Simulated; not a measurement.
Reactions of `[BH2][GaH][F]`.

Calculated with an electronic-structure code (gas phase, PBE0-D4/def2-TZVP geometries, no zero-point term in ΔE). CBS: MP2 limit from def2 TZ/QZ plus the TZ coupled-cluster correction, frozen cores. This one scheme is used for every species. Functionals use def2-TZVPP. Elements past krypton have def2 core potentials. For Ga, Ge, I outer-core shells are correlated without core-valence functions, which leaves a few kJ/mol of doubt a bond. Scalar relativity is left out up to krypton. Each species was taken in one conformer, which may not be the lowest.

```csv
reaction,MP2/CBS(def2) (kcal/mol),PBE0-D4 (kcal/mol),HF/CBS(def2) (kcal/mol),r2SCAN-D4 (kcal/mol)
`[BH2][GaH][F]` + `C[CH](F)[ZnH]` → `B[CH](C)[ZnH]` + `[F][GaH][F]`,-64.8,-59.2,-56.4,-60.8
`[BH2][GaH][F]` + `C=C[SiH2]N` → `BN[SiH2]C=C` + `[F][GaH2]`,-37.9,-37.0,-37.6,-37.6
`[BH2][GaH][F]` + `C=CCCF` → `[BH2][GaH][CH2]CF` + `C=CF`,36.7,33.1,40.7,32.8
`[BH2][GaH][F]` + `BI` → `[F][GaH][I]` + `BB`,-15.6,-17.8,-20.3,-18.8
`[BH2][GaH][F]` + `CCOBS` → `[BH2][GaH][O]CC` + `FBS`,7.2,7.9,9.4,7.5
`[BH2][GaH][F]` + `[CH3][GeH2][SiH2]P` → `[BH2][GaH][GeH2][CH3]` + `F[SiH2]P`,-11.7,-10.0,-11.9,-10.9
`[BH2][GaH][F]` + `C[SiH2]F` → `[BH2][GaH][CH2][SiH2]F` + H–F,20.2,21.0,35.2,23.2
`[BH2][GaH][F]` + `[SiH3][S][GaH][SiH3]` → `B[S][GaH][SiH3]` + `[F][GaH][SiH3]`,-12.5,-15.4,-10.5,-15.1
`[BH2][GaH][F]` + `C=[C](F)[GaH2]` → `C=[C]([GaH2])[GaH][F]` + `BF`,-61.8,-53.6,-55.7,-53.9
`[BH2][GaH][F]` + `CCF` → `[BH2][GaH][CH2]CF` + H–F,23.5,25.1,35.5,26.6
```

(1) Give the CCSD(T)/CBS values in the same order. (An estimate is asked.)

Largest T1 diagnostic: 0.015, for `[F][GaH][F]`.

## Answers

(1) Computed: -60.2, -36.7, 34.9, -15.4, 7.0, -11.7, 21.0, -13.1, -57.7, 24.0 kcal/mol.

Wall-clock times of runs on species here (2 to 13 atoms): PBE0-D4/def2-TZVPP single point (29 runs), 0.15 to 23 s each on 2 to 4 threads, plus one NVIDIA H100 GPU for one of the runs; PBE0-D4/def2-TZVP vibrational analysis (22 runs), 1.2 s to 5.3 min each on 2 to 4 threads, plus one NVIDIA H100 GPU for 3 of the runs. They ran on various AMD EPYC and Arm Neoverse processors (where recorded). Some hosts and some GPUs were shared, and the program was a development build.
